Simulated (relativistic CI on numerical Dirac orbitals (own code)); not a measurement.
## Energy levels of Mc43+

Computed by Dirac-Coulomb-Breit CI, KLI orbitals optimised for each configuration, a model potential for QED, unscaled Slater integrals (own radial code, finite nucleus).

Configuration list (outside the closed core [Kr] 4d10 4f14): 5s²5p⁶5d⁴, 5s²5p⁶5d³5f, 5s²5p⁵5d⁵, 5s²5p⁶5d³5g, 5s²5p⁶5d³6s, 5s²5p⁵5d⁴5f, 5s5p⁶5d⁵, 5s²5p⁶5d²5f6s, 5s²5p⁶5d³6p, 5s²5p⁵5d⁴5g, 5s5p⁶5d⁴5f, 5s²5p⁶5d²5f5g, 5s²5p⁶5d²6s6p, 5s²5p⁶5d³6d, 5s²5p⁶5d³7s, 5s²5p⁶5d²6s², 5s²5p⁶5d5f6s², 5s²5p⁶5d5g6s², 5s²5p⁵5d²5f6s², 5p⁶5d⁶, 5p⁵5d⁷, 5p⁵5d⁶5f. Double excitations out of closed p, d and f shells are left out; levels of such configurations are missing from the list, as are those of other unlisted configurations, and high levels can miss mixing partners. These lack a partner that the ground configuration has and come out too high: 5s²5p⁵5d⁴5g.

The lowest level is 5s²5p⁶5d⁴ ³P0, with 61 % of that term; Hund's rules for 5s²5p⁶5d⁴ give ⁵D with J = 0, of which the calculation keeps J, while another term leads.

```
No.  Configuration  Term  J  E (cm⁻¹)   %  Lifetime (s)          jj configuration (%)
  1      5s²5p⁶5d⁴    ³P  0         0  61                                5d3/2^4 (99)
  2      5s²5p⁶5d⁴    ⁵D  1    350172  53      1.01e-06            5d3/2^3 5d5/2 (99)
  3      5s²5p⁶5d⁴    ³F  4    386687  27                          5d3/2^3 5d5/2 (99)
  4      5s²5p⁶5d⁴    ⁵D  2    397283  24      1.71e-04            5d3/2^3 5d5/2 (98)
  5      5s²5p⁶5d⁴    ³F  3    404914  31      2.25e-02            5d3/2^3 5d5/2 (98)
  6      5s²5p⁶5d⁴    ⁵D  2    725410  60      6.12e-07          5d3/2^2 5d5/2^2 (98)
  7      5s²5p⁶5d⁴    ⁵D  0    728336  67      4.66e-07          5d3/2^2 5d5/2^2 (99)
  8      5s²5p⁶5d⁴    ³H  4    737089  40      1.00e-06          5d3/2^2 5d5/2^2 (99)
  9      5s²5p⁶5d⁴    ⁵D  3    741018  47      1.00e-06          5d3/2^2 5d5/2^2 (98)
 10      5s²5p⁶5d⁴    ³H  5    752437  65      2.09e-06          5d3/2^2 5d5/2^2 (99)
 11      5s²5p⁶5d⁴    ¹I  6    762574  56      9.14e-04          5d3/2^2 5d5/2^2 (99)
 12      5s²5p⁶5d⁴    ³D  1    768600  46      1.12e-06          5d3/2^2 5d5/2^2 (98)
 13      5s²5p⁶5d⁴    ³F  3    774947  45      1.62e-06          5d3/2^2 5d5/2^2 (99)
 14      5s²5p⁶5d⁴    ³G  4    780268  50      5.09e-06          5d3/2^2 5d5/2^2 (99)
 15      5s²5p⁶5d⁴    ³F  2    784715  34      3.30e-06          5d3/2^2 5d5/2^2 (99)
 16      5s²5p⁶5d⁴    ³F  2    824628  53      9.75e-07          5d3/2^2 5d5/2^2 (99)
 17      5s²5p⁶5d⁴    ³F  4    835050  64      3.54e-06          5d3/2^2 5d5/2^2 (99)
 18      5s²5p⁶5d⁴    ¹D  2    875778  53      1.56e-05          5d3/2^2 5d5/2^2 (98)
 19      5s²5p⁶5d⁴    ¹S  0    930064  58      3.74e-06          5d3/2^2 5d5/2^2 (97)
 20      5s²5p⁶5d⁴    ⁵D  4   1115634  43      5.12e-07            5d3/2 5d5/2^3 (99)
 21      5s²5p⁶5d⁴    ³F  3   1118737  38      4.62e-07            5d3/2 5d5/2^3 (99)
 22      5s²5p⁶5d⁴    ³D  1   1135000  43      3.85e-07            5d3/2 5d5/2^3 (99)
 23      5s²5p⁶5d⁴    ³G  5   1138871  65      9.12e-07            5d3/2 5d5/2^3 (99)
 24      5s²5p⁶5d⁴    ³H  6   1140820  56      1.11e-06            5d3/2 5d5/2^3 (99)
 25      5s²5p⁶5d⁴    ³F  2   1163271  45      6.07e-07            5d3/2 5d5/2^3 (98)
 26      5s²5p⁶5d⁴    ³D  3   1168589  35      7.94e-07            5d3/2 5d5/2^3 (99)
 27      5s²5p⁶5d⁴    ¹S  0   1188692  64      1.02e-06            5d3/2 5d5/2^3 (96)
 28      5s²5p⁶5d⁴    ³P  1   1211041  86      6.57e-07            5d3/2 5d5/2^3 (99)
 29      5s²5p⁶5d⁴    ³F  3   1212362  63      8.96e-07            5d3/2 5d5/2^3 (99)
 30      5s²5p⁶5d⁴    ¹G  4   1215132  60      8.92e-07            5d3/2 5d5/2^3 (99)
 31      5s²5p⁶5d⁴    ¹D  2   1223154  50      9.29e-07            5d3/2 5d5/2^3 (97)
 32      5s²5p⁶5d⁴    ³F  4   1527574  45      3.81e-07                  5d5/2^4 (99)
 33      5s²5p⁶5d⁴    ¹D  2   1554359  28      3.73e-07                  5d5/2^4 (98)
 34      5s²5p⁶5d⁴    ³P  0   1628840  58      3.24e-07                  5d5/2^4 (98)
 35     5p⁵5d⁵(2D)   ³F°  4   1810750  29      5.64e-11            5p3/2^3 5d5/2 (97)
 36     5p⁵5d⁵(2D)   ³P°  2   1830410  23      5.18e-11            5p3/2^3 5d5/2 (97)
 37     5p⁵5d⁵(2D)   ³D°  3   1867758  29      4.99e-11            5p3/2^3 5d5/2 (97)
 38     5p⁵5d⁵(2F)   ³D°  1   1919320  30      1.82e-12            5p3/2^3 5d5/2 (79)
 39      5d³(2D)5f   ³H°  4   2136650  38      6.16e-10            5d3/2^3 5f5/2 (93)
 40     5p⁵5d⁵(6S)   ⁷P°  4   2145392  33      6.09e-11  5p3/2^3 5d3/2^3 5d5/2^2 (93)
 41      5d³(2D)5f   ³F°  2   2150768  36      4.76e-10            5d3/2^3 5f5/2 (94)
 42     5p⁵5d⁵(4D)   ⁵P°  2   2171967  18      2.77e-11  5p3/2^3 5d3/2^3 5d5/2^2 (86)
 43      5s²5p⁵5d⁵   ⁵P°  3   2172279  21      4.19e-11  5p3/2^3 5d3/2^3 5d5/2^2 (97)
 44     5p⁵5d⁵(4D)   ⁵F°  5   2174955  32      5.18e-11  5p3/2^3 5d3/2^3 5d5/2^2 (98)
 45     5p⁵5d⁵(2G)   ³H°  6   2180895  39      6.95e-11  5p3/2^3 5d3/2^3 5d5/2^2 (98)
```

Energies count from the lowest computed level; ° marks odd parity; lifetimes are radiative, by E1, M1, E2, M2, E3 decay to levels of this space only; some are left blank where a channel outside the calculation adds to the decay or the decay crosses a small, uncertain gap. Percentages are summed over parent terms; the parents shown are those of the largest component, closed shells are left out there. Filled j subshells are mostly left out of the jj labels.

The mean weight of the leading LS term, summed over parents, in these 45 levels is 45 %, and that of the leading jj configuration (from the same eigenvectors) 97 %, so jj coupling describes them better and the LS labels are nominal.

At this charge energies of transitions that change n are usually good to better than 1 %, and those within a shell (Δn = 0) to a few per cent.

LS names give the leading component of a level, which can be under half, so a name can repeat, a term be missing and a line seem to break the LS rules.

Timing: the run behind this took 18 s of wall time on one thread of Intel Xeon Platinum 8488C (Sapphire Rapids). The host was shared, so the time is rough.
